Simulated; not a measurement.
Reactions of CH₃AlBrCl (`[CH3][Al]([Cl])[Br]`).

Program: an electronic-structure code. Geometries: PBE0-D4/def2-TZVP. ΔE: electronic, gas phase. CBS: MP2 limit from def2 TZ/QZ plus the TZ coupled-cluster correction, frozen cores. This one scheme is used for every species. DFT in def2-TZVPP. For Br, Ga, Ge outer-core shells are correlated without core-valence functions, which leaves a few kJ/mol of doubt a bond. Scalar relativity is left out up to krypton. Each species was taken in one conformer, which may not be the lowest.

| reaction | r2SCAN-D4 (kcal/mol) | PBE0-D4 (kcal/mol) | B2PLYP (kcal/mol) | PBE-D4 (kcal/mol) | CCSD(T)/CBS(def2) (kcal/mol) |
| --- | --- | --- | --- | --- | --- |
| `[CH3][Al]([Cl])[Br]` + `BC(B)O[SiH3]` → `[SiH3][O][Al]([Cl])[Br]` + `BC(B)C` | -45.6 | -44.4 | -47.4 | -41.8 | -47.9 |
| `[CH3][Al]([Cl])[Br]` + `[F][GeH2][GaH2]` → `[CH3][Al]([GaH2])[Br]` + `[F][GeH2][Cl]` | 22.9 | 21.4 | 22.7 | 21.0 | 22.8 |
| `[CH3][Al]([Cl])[Br]` + CH₃NH₂ → `C[NH][Al]([CH3])[Cl]` + HBr | 16.8 | 17.4 | 16.4 | 16.3 | 17.0 |
| `[CH3][Al]([Cl])[Br]` + `O=C/C=C\O` → `[CH3][Al-]1([Cl])[O]C=CC=[O+]1` + HBr | -23.8 | -22.3 | -23.2 | -19.9 | -23.5 |
| `[CH3][Al]([Cl])[Br]` + `[NH2][Ga]([Cl])[O][SiH3]` → `[CH3][Al]([NH2])[Br]` + `[SiH3][O][Ga]([Cl])[Cl]` | 0.1 | 0.2 | -0.1 | 0.2 | 1.6 |
| `[CH3][Al]([Cl])[Br]` + ethane → `[CH3][Al]([CH3])[Cl]` + `CBr` | 42.0 | 41.7 | 41.6 | 39.9 | 42.4 |

Largest T1 diagnostic: 0.018, for `O=C/C=C\O`.

Wall-clock times of runs on species here (2 to 14 atoms): PBE-D4/def2-TZVPP single point (18 runs), 0.55 to 6 s each on 2 to 4 threads, plus one NVIDIA H100 GPU for one of the runs; PBE0-D4/def2-TZVP vibrational analysis (17 runs), 3.5 s to 3.4 min each on 2 to 4 threads, plus one NVIDIA H100 GPU for 3 of the runs. They ran on various AMD EPYC and Arm Neoverse processors (where recorded). Some hosts and some GPUs were shared, and the program was a development build.
